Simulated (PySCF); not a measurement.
C₆ coefficients of unlike pairs at r2SCAN0

Calculated with PySCF 2.14 from the dipole response of each species, C₆(A,B) = (3/π) ∫ α_A(iu) α_B(iu) du, in atomic units, from isotropic polarisabilities. For ions this is the dispersion term alone; charge-induced terms of lower order in 1/R come first.

```
species  configuration                                                                           basis      relativity  α (bohr³)  C₆ (like pair)
     V⁺  [Ar] 3d4 (5D)                                                        def2-TZVPPD (6s6p4d2f1g)            none      13.79           44.55
     Rn      [Rn] (1S)                                       aug-cc-pVQZ-PP with ECP60MDF (7s7p5d3f2g)  core potential      33.69           419.0
   Ag²⁺  [Kr] 4d9 (2D)  x2c-TZVPPall with one added diffuse shell each of s, p, d, f type (9s7p7d3f1g)   spin-free X2C      5.837           30.11
```

(1) Estimate C₆ for Ag²⁺ with Rn.

No spin-orbit coupling is included.

The other pairs:

```csv
pair,C₆
"Ag²⁺, V⁺",33.88
"Rn, V⁺",134.1
```

## Answers

(1) The integral gives 103.6. The combination rule 2 C_A C_B / (C_A α_B/α_A + C_B α_A/α_B) gives 102.4 and the geometric mean 112.3.
